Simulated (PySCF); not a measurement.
Spin-rotation constants: `CC1=CC(C)=[O]->[Cu](<-[C-]#[N+]C(C)(C)C)[O]1`, C$_{10}$H$_{16}$CuNO$_{2}$

Geometry:
```tsv
atom	x (Å)	y (Å)	z (Å)
Cu1	0.419	0.717	0.009
O2	2.292	1.092	-0.006
C3	2.766	2.265	-0.007
C4	4.275	2.363	-0.021
C5	2.028	3.451	0.003
C6	0.633	3.520	0.016
C7	-0.015	4.886	0.025
O8	-0.162	2.535	0.020
H9	4.613	3.394	-0.029
H10	4.673	1.856	0.856
H11	4.658	1.847	-0.900
H12	2.575	4.381	0.001
H13	0.722	5.682	0.056
H14	-0.674	4.964	0.887
H15	-0.629	4.994	-0.868
C16	-0.483	-0.818	0.009
N17	-1.073	-1.824	0.006
C18	-1.786	-3.037	-0.001
C19	-3.282	-2.714	0.069
C20	-1.448	-3.775	-1.300
C21	-1.345	-3.852	1.219
H22	-3.578	-2.107	-0.783
H23	-3.859	-3.635	0.063
H24	-3.507	-2.163	0.979
H25	-1.986	-4.718	-1.338
H26	-0.381	-3.976	-1.355
H27	-1.730	-3.174	-2.161
H28	-1.564	-3.309	2.135
H29	-0.276	-4.044	1.179
H30	-1.874	-4.801	1.237
```

Computed with GIAO B3LYP/def2-SVP (def2-TZVP on Cu) magnetisability, rotational g tensor and spin-rotation constants, non-relativistic, gas phase in PySCF 2.14.0. Geometry: GFN2-xTB.

**Question.** Give the nuclear spin-rotation constants along the inertial axes (H = +C I·J) beside the isotropic shieldings.

**Answer.** Rotational constants 1.2230, 0.2323, 0.2045 GHz. A star marks the isotopologue with that one atom substituted, in its own axes.
```tsv
atom	isotope	Caa (kHz)	Cbb (kHz)	Ccc (kHz)	mean (kHz)	σ (ppm)
Cu1	63Cu	1.593	0.834	0.979	1.136	403.6
H9	1H	0.045	-0.025	-0.025	-0.002	30.5
H10	1H	-0.139	-0.013	-0.004	-0.052	30.0
H11	1H	-0.138	-0.013	-0.004	-0.052	30.0
H12	1H	0.139	-0.026	-0.025	0.029	26.7
H13	1H	0.045	-0.025	-0.025	-0.002	30.5
H14	1H	-0.137	-0.012	-0.005	-0.051	30.1
H15	1H	-0.140	-0.014	-0.003	-0.052	30.0
N17	14N	0.021	0.036	0.029	0.029	86.3
H22	1H	-0.124	-0.016	-0.006	-0.049	30.3
H23	1H	0.036	-0.027	-0.025	-0.005	30.7
H24	1H	-0.126	-0.019	-0.003	-0.049	30.3
H25	1H	0.036	-0.028	-0.024	-0.005	30.7
H26	1H	-0.125	0.004	-0.024	-0.048	30.3
H27	1H	-0.124	-0.020	-0.003	-0.049	30.3
H28	1H	-0.126	-0.022	-0.001	-0.050	30.3
H29	1H	-0.124	0.004	-0.024	-0.048	30.3
H30	1H	0.036	-0.028	-0.024	-0.005	30.7
O2	17O*	-0.680	-0.099	0.008	-0.257	14.3
C3	13C*	0.610	0.108	0.039	0.253	7.3
C4	13C*	0.166	0.031	0.036	0.077	164.2
C5	13C*	0.501	0.047	0.032	0.193	93.8
C16	13C*	0.087	0.102	0.091	0.093	52.3
C18	13C*	0.174	0.045	0.040	0.086	143.9
C19	13C*	0.199	0.029	0.035	0.088	160.3
```
For the geometry as given, no vibrational averaging.

Timing: the PySCF run behind this (30 atoms in its input) took 4.8 min on one thread of Intel Xeon, with a peak memory of 2 GiB. The host was shared with other jobs, which can slow a run.
